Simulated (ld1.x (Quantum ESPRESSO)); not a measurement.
**Configuration tests for astatine (TM)**

ld1.x (Quantum ESPRESSO) 7.5 input, shortened:

```
&input
   title='At', zed=85., rel=2, dft='PBESOL', iswitch=3,
   config='[Xe] 4f14 5d10 6s2 6p4', rel_dist='average'
 /
 &inputp
   pseudotype=2, tm=.true., lloc=0,
   nlcc=.false.
 /
3
6P  2  1   4.00   0.00  1.85  1.85  0.0
5D  3  2  10.00   0.00  1.25  1.25  0.0
6S  1  0   2.00   0.00  1.65  1.65  0.0
 &test
   configts(1)='5d10 6s2 6p4'
 /
```

Open shells are filled in proportion to 2j + 1 (rel_dist='average').

Energies are relative to the spin-unpolarised reference configuration 5d10 6s2 6p4; without spin polarisation the order of configurations can differ from experiment.

| valence configuration | charge | ΔE all-electron (eV) | error AE − PS (meV) |
| --- | --- | --- | --- |
| 5d10 6s2 6p5 | 0 | -10.735 | +2.9 |
| 5d10 6s2 6p3 | +2 | 18.990 | +3.8 |
| 5d10 6s2 6p2 | +3 | 46.953 | +15 |
| 5d10 6s2 6p5.3 | -0.3 | -12.484 | +4.4 |
| 5d10 6s1 6p6 | 0 | 1.810 | -4.6 |
| 5d9 6s2 6p5 | +1 | 35.355 | -178 |
| 5d9 6s2 6p6 | 0 | 23.468 | -226 |

ld1.x printed “convergence not achieved” for 7 of the counted tests; their residual had stalled under 1e-8, short of the target of 1e-14.

Timing: the run behind this took 3.9 s of wall time on one thread (processor not recorded).
